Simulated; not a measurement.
H₁₂MgO₆, charge +2, singlet, geometry from GFN2-xTB (such geometries of metal compounds can be far from the true shape); PBE/STO-3G.

This input is right and runs as meant.

Here is a job for the program.
Input:
```yaml
crystal:
  periodic: [false, false, false]
  atoms:
    - {symbol: Mg, position_ang: [-0.00000000, 0.00000000, 0.00000000]}
    - {symbol: O, position_ang: [-0.67410002, 1.61759197, -0.90674974]}
    - {symbol: H, position_ang: [-1.47643835, 1.68900628, -1.43316959]}
    - {symbol: H, position_ang: [-0.26435890, 2.48826645, -0.90842274]}
    - {symbol: O, position_ang: [1.54915358, 1.02153103, 0.67067670]}
    - {symbol: H, position_ang: [1.60152104, 1.50787032, 1.49934817]}
    - {symbol: H, position_ang: [2.39901627, 1.13013345, 0.23260869]}
    - {symbol: O, position_ang: [1.01927525, -0.48278389, -1.61901432]}
    - {symbol: H, position_ang: [1.57980187, -1.25618434, -1.73574607]}
    - {symbol: H, position_ang: [1.05237658, 0.00944227, -2.44519975]}
    - {symbol: O, position_ang: [-1.01927525, 0.48278389, 1.61901432]}
    - {symbol: H, position_ang: [-1.57980187, 1.25618434, 1.73574607]}
    - {symbol: H, position_ang: [-1.05237658, -0.00944227, 2.44519975]}
    - {symbol: O, position_ang: [-1.54915358, -1.02153103, -0.67067670]}
    - {symbol: H, position_ang: [-1.60152104, -1.50787032, -1.49934817]}
    - {symbol: H, position_ang: [-2.39901627, -1.13013345, -0.23260869]}
    - {symbol: O, position_ang: [0.67410002, -1.61759197, 0.90674974]}
    - {symbol: H, position_ang: [0.26435890, -2.48826645, 0.90842274]}
    - {symbol: H, position_ang: [1.47643835, -1.68900628, 1.43316959]}
basis:
  gaussian:
    orbitals: STO-3G
hamiltonian:
  xc: pbe
total_charge: 2
```

It converges to -648.91144 Eh.

Edit:
```diff
-    - {symbol: H, position_ang: [-1.60152104, -1.50787032, -1.49934817]}
+    - {symbol: H, position_ang: [-1.56486382, -1.16743282, -0.91927814]}
```

What happens when this is run?

Two atoms were placed far too close. The run ends without an error, but with the wrong result: -644.38714 Eh against -648.91144 Eh for the correct input (4.52 Eh).

Edit:
Input:
```diff
 hamiltonian:
-  xc: pbe
+  xc: peb
 total_charge: 2
```

What happens when this is run?

The functional is misspelt as peb. The program stops before any SCF cycle: `Error: YAML parse error: error: line 27 column 7: hamiltonian.xc: unknown variant 'peb', expected one of 'lda', 'lda-pw', 'pw92', 'pbe', 'pbesol', 'rpbe', 'revpbe', 'blyp', 'pbe0', 'revpbe0', 'b3lyp', 'b3lyp5', 'hse06', 'wpbeh', 'hiss', 'lc_wpbe', 'cam_b3lyp',`.

Edit:
```diff
 crystal:
-  periodic: [false, false, false]
   atoms:
```

What happens when this is run?

periodic was left out. The program stops before any SCF cycle: `Error: YAML parse error: error: line 2 column 3: crystal: missing field 'lattice' (a structure is typed as 'lattice' and 'atoms', a molecule's as 'atoms' in Å alone, or read from a run's directory, 'checkpoint')`.

Edit:
```diff
 total_charge: 2
+magnetization: {spin_polarized: true, initial_magnetization: 2}
```

What does the program do after this edit?

2 unpaired electrons were typed, another state of the same parity. The run ends without an error, but with the wrong result: -648.56197 Eh against -648.91144 Eh for the correct input (219.3 kcal/mol). Signs: <S^2> 2.00 in place of 0.00.

Edit:
Input:
```diff
   gaussian:
-    orbitals: STO-3G
+  orbitals: STO-3G
 hamiltonian:
```

Predict the outcome of the edited job.

The block under gaussian lost its indent. The program stops before any SCF cycle: `Error: YAML parse error: error: line 24 column 11: 'gaussian:' is empty; name the basis at 'orbitals', or remove the key`.
